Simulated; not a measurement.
The structure below was handed to an optimiser as a first guess. WF5(OH), start shape: octahedral, trans F/F, F/F, F/O.

```xyz
8

W      0.0010    -0.0018    -0.3411
F      0.0010    -1.8406    -0.3411
F     -1.8598    -0.0018    -0.3411
F      0.0010     1.8593    -0.3411
F      1.8623    -0.0018    -0.3411
F      0.0010    -0.0018    -2.2025
O      0.0010    -0.0018     1.4714
H     -0.0073    -0.0096     2.4365
```
Charge 0, spin multiplicity 1.

Q: Where does a relaxation with B3LYP (VWN5)/def2-TZVP with def2 ECPs, restricted take it?

A: After 4 energy evaluations the energy has fallen by 5.17 kJ/mol and the intended bonds are there, in a shape that is octahedral, trans F/F, F/F, F/O. The end point (C4v): saddle of order 2, 96i, 96i cm⁻¹. The lowest imaginary mode moves mainly H8. The symmetry of the start probably held the run here.
Followed downhill from there, the structure relaxes by a further 0.46 kJ/mol and now the bonds are those of the previous point, in a shape that is octahedral, trans F/F, F/F, F/O (now against before: sorted bond angles differing by up to 30°). The end point (Cs): minimum.

Final distances W1–F2 1.864 Å, W1–F3 1.858 Å, W1–F4 1.853 Å, W1–F5 1.858 Å, W1–F6 1.856 Å, W1–O7 1.844 Å; angles at W1 86, 88, 88, 89, 89, 89, 91, 91, 92, 92, 93, 93, 175, 175, 178°.

Spin–orbit coupling is left out, which matters for heavy atoms. Bonds are judged by distance (1.2 times the sum of covalent radii, 1.32 for bridging hydrogen, 1.5 where pieces are held stiffly; atoms across a flat four-ring of two O, N, S or halogen bridges, and doubly bridged s-block atoms, are not joined).
